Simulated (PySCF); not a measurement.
All of these have the formula C7H12O. Theory: TDDFT PBE0/def2-SVPD, vertical, gas phase, core orbitals frozen in the response (PySCF). Geometries: PBE0-D3(BJ)/def2-SVP; one conformer of each isolated species. Triplets are in the Tamm–Dancoff approximation.

A. `O1CC(C2CCC2)C1`
B. `CO[C@H]1C=CCCC1`
C. `C=CC(=O)C(C)(C)C`
D. `C=C1CC[C@@]1(C)OC`

Lowest singlet levels (six at most, fewer where fewer were computed) with oscillator strengths:

1. 210 nm (f 0.001); 180 nm (f 0.222); 178 nm (f 0.044); 176 nm (f 0.021); 175 nm (f 0.028); 164 nm (f 0.005); T1 4.21 eV
2. 343 nm (f 0.000); 209 nm (f 0.273); 192 nm (f 0.000); 183 nm (f 0.024); 183 nm (f 0.008); 179 nm (f 0.000); T1 3.15 eV
3. 182 nm (f 0.013); 178 nm (f 0.007); 173 nm (f 0.000); 171 nm (f 0.005); 165 nm (f 0.004); 157 nm (f 0.001)
4. 197 nm (f 0.053); 187 nm (f 0.002); 177 nm (f 0.022); 175 nm (f 0.173); 170 nm (f 0.022); 168 nm (f 0.007); T1 4.23 eV

Problem. Which spectrum belongs to which structure?

Solution. 1 = D, 2 = C, 3 = A, 4 = B.
- A: S1 at 6.81 eV, HOMO→LUMO (37%), HOMO→LUMO+1 (23%), HOMO→LUMO+3 (21%); Löwdin shares by element: HOMO oxygen 55%, carbon 20% or more, hydrogen 5% or more (atoms not listed hold the other 20%); LUMO carbon 27% or more, hydrogen 6% or more (atoms not listed hold the other 66%); HOMO -7.18 and LUMO 0.74 eV; point group Cs, 1 of its 6 listed states under f = 0.0005.
- B: S1 at 6.29 eV, HOMO→LUMO (78%), HOMO-1→LUMO (18%); Löwdin shares by element: HOMO carbon 55% or more, oxygen 16% (atoms not listed hold the other 29%); LUMO carbon 67% or more (atoms not listed hold the other 33%); HOMO -6.92 and LUMO 0.32 eV.
- C: S1 at 3.62 eV, HOMO→LUMO (97%); Löwdin shares by element: HOMO oxygen 56%, carbon 32% or more; LUMO carbon 65% or more, oxygen 19% (atoms not listed hold the other 16%); HOMO -7.22 and LUMO -1.69 eV.
- D: S1 at 5.90 eV, HOMO→LUMO (90%); Löwdin shares by element: HOMO oxygen 40%, carbon 27% or more (atoms not listed hold the other 32%); LUMO carbon 64% or more, hydrogen 6% or more (atoms not listed hold the other 30%); HOMO -7.28 and LUMO -0.01 eV.

Cost: 4 timed runs behind this (TDDFT PBE0/def2-SVPD; inputs of 20 atoms) took 75 s to 5.8 min of wall time each, on one thread of Arm Neoverse V1 (where recorded). Some hosts were shared with other jobs.
